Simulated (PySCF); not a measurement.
Point-charge models of RuCp(CO)2(CHO), `O=[CH][Ru+]1234(<-[C-]#[O+])(<-[C-]#[O+])<-[cH]5[cH]->1[cH]->2[cH-]->3[cH]->45` against its computed dipole.

Coordinates (PBE0-D3(BJ)/def2-SVP, Å) and charges (e) from the PBE0/pcSseg-1 (def2-TZVP on Ru) density (PySCF):

| atom | x | y | z | Mulliken | ESP-fitted |
| --- | --- | --- | --- | --- | --- |
| Ru1 | 0.003 | 0.138 | -0.531 | -0.5747 | -0.4566 |
| C2 | -0.966 | 0.395 | 1.494 | -0.1100 | -0.0060 |
| C3 | 0.050 | 1.410 | 1.389 | -0.0496 | -0.1587 |
| C4 | 1.297 | 0.764 | 1.266 | -0.0445 | -0.1874 |
| C5 | 1.070 | -0.658 | 1.294 | -0.1138 | -0.0026 |
| C6 | -0.323 | -0.870 | 1.469 | +0.0361 | -0.2267 |
| H7 | -2.033 | 0.569 | 1.624 | +0.1249 | +0.1521 |
| H8 | -0.114 | 2.486 | 1.393 | +0.1208 | +0.1845 |
| H9 | 2.264 | 1.254 | 1.158 | +0.1211 | +0.1945 |
| H10 | 1.833 | -1.432 | 1.246 | +0.1267 | +0.1555 |
| H11 | -0.816 | -1.840 | 1.468 | +0.1406 | +0.2233 |
| C12 | 1.322 | 0.083 | -1.840 | +0.3374 | +0.3475 |
| O13 | 2.155 | 0.064 | -2.628 | -0.2411 | -0.2453 |
| C14 | -1.080 | 1.209 | -1.594 | +0.3379 | +0.3278 |
| O15 | -1.753 | 1.888 | -2.228 | -0.2418 | -0.2398 |
| C16 | -0.829 | -1.498 | -1.454 | +0.2999 | +0.3895 |
| O17 | -1.095 | -2.529 | -0.895 | -0.3639 | -0.4508 |
| H18 | -1.040 | -1.417 | -2.556 | +0.0939 | -0.0008 |

Task: Compute μ = Σ q r for each scheme (1 e·Å = 4.803 D) and compare with the dipole of the full density.

Result: The full density gives (1.00, 2.11, 2.61) D, 3.50 D in size; dipole vectors point from the negative to the positive end.

```json
{"scheme": "Mulliken", "μx": "0.35", "μy": "0.97", "μz": "2.21", "size (D)": "2.44", "share of the full size (%)": "70", "angle to the full dipole (°)": "17"}
{"scheme": "ESP-fitted", "μx": "0.98", "μy": "2.10", "μz": "2.63", "size (D)": "3.50", "share of the full size (%)": "100", "angle to the full dipole (°)": "0"}
```

Task: Which set comes closest?

Result: Length of the difference vector: ESP-fitted 0.02 D, Mulliken 1.37 D. Closest: ESP-fitted. 

Task: With the origin at the mean of the coordinates, (-0.003, 0.001, 0.004) Å, which are the largest single terms, by size, of the ESP-fitted dipole along the direction of the full one?

Result: O17 +5.43, C16 -4.16, H8 +2.22, H9 +2.11, C4 -1.59 D; all 18 atoms together +3.50 D. The single terms depend on the origin, their sum doesn't.

Task: Give the size of the full dipole in other units.

Result: 3.50 D = 1.378 au = 0.729 e·Å = 11.68 × 10⁻³⁰ C·m.

Geometry: PBE0-D3(BJ)/def2-SVP; no solvent, vibrations or thermal averaging. Atoms past krypton carry effective core potentials; spin–orbit coupling is left out.

The run behind these numbers computed NMR shieldings as well. The run took 5.0 min wall, 4.2 min CPU (grids of density and orbitals included) on one thread of an Intel Xeon at 2.50 GHz, no GPU, shared host, and the process peaked at 1.5 GiB of memory.
